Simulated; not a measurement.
Input:

Input:
```yaml
crystal:
  periodic: [false, false, false]
  atoms:
    - {symbol: V, position_ang: [-0.00000000, -0.00000000, -1.81490819]}
    - {symbol: I, position_ang: [0.00000000, 0.00000000, 0.78760167]}
basis:
  gaussian:
    orbitals: def2-SVP
magnetization: {spin_polarized: true, initial_magnetization: 4}
correlation: {method: ccsd_t, electrons: outside_noble_gas}
```

Task: Which total energy does the run end on?

Result: -1239.64451 Eh (CCSD(T)/def2-SVP). The basis has 57 functions.

The spin state was set by rule; other spins were not relaxed.
